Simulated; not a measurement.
# Reading a saddle point

A first-order saddle point of CH₇Cl₂FSi₂, closed shell, PBE0-D4/def2-TZVP, with one imaginary mode of 1047i cm⁻¹:

```csv
atom,x (Å),y (Å),z (Å)
Si1,-0.6690,0.2884,-0.1442
Si2,0.6760,-1.7828,0.7486
Cl3,-0.8799,-1.0758,-1.7549
Cl4,-2.5939,0.3664,0.5314
C5,0.0228,1.7532,-1.0315
H6,0.3028,-0.1134,1.2727
F7,-0.0144,1.0111,1.5392
H8,1.3690,-1.8326,2.0712
H9,-0.4115,-2.7815,0.7292
H10,1.6777,-1.9485,-0.3257
H11,1.0862,1.5885,-1.2279
H12,-0.4835,1.8781,-1.9897
H13,-0.0824,2.6489,-0.4182
```

Computed with an electronic-structure code (basis: def2-TZVPP and def2-QZVPP); correlated methods freeze the cores. Extrapolation: Hartree–Fock as exp(−7.88 √X), correlation as X^−2.97.

Task: Which contacts change along the imaginary mode, and what lies on either side? (Judge from chemistry; the calculation decides.)

Result: Computed: The step is CH₆Cl₂Si₂ ([CH3][Si]([SiH3])([Cl])[Cl]) + HF → CH₃Cl₂FSi ([CH3][Si]([F])([Cl])[Cl]) + SiH₄, with the molecules in contact on both sides. Shortening one way: Si1–F7, Si2–H6; lengthening the same way: Si1–Si2, H6–F7.
| pair | one side (Å) | saddle (Å) | other side (Å) |
| --- | --- | --- | --- |
| Si1–F7 | 3.69 | 1.95 | 1.59 |
| Si2–H6 | 2.83 | 1.79 | 1.48 |
| Si1–Si2 | 2.34 | 2.63 | 4.78 |
| H6–F7 | 0.93 | 1.20 | 2.98 |

Task: Which side is lower, and how far does the saddle lie above each? (To be estimated.)

Result: By the calculation: The side with Si1–F7, Si2–H6 short is lower by 1.479 eV; the saddle lies 3.233 eV above it and 1.754 eV above the other (CCSD(T) at an estimated basis limit (MP2 extrapolated from triple and quadruple zeta, plus CCSD(T) − MP2 in triple zeta); electronic energies).

T1 diagnostic: at most 0.013.

Labels in which every atom is bracketed show which atoms are joined, not bond orders.

For scale, one of the runs: CCSD(T)/def2-TZVPP, 328 basis functions, launched by `dft run in.yaml --threads 4 --pin off --events-out ev --progress --plain --max-ram 66560MiB --backend cuda --devices 0, --max-vram 37GiB`. Time: 9.5 s of wall clock on 4 CPU threads of an AMD EPYC 7R13 and a share of one NVIDIA H100; the host was shared. Peak host memory: 0.84 GiB.
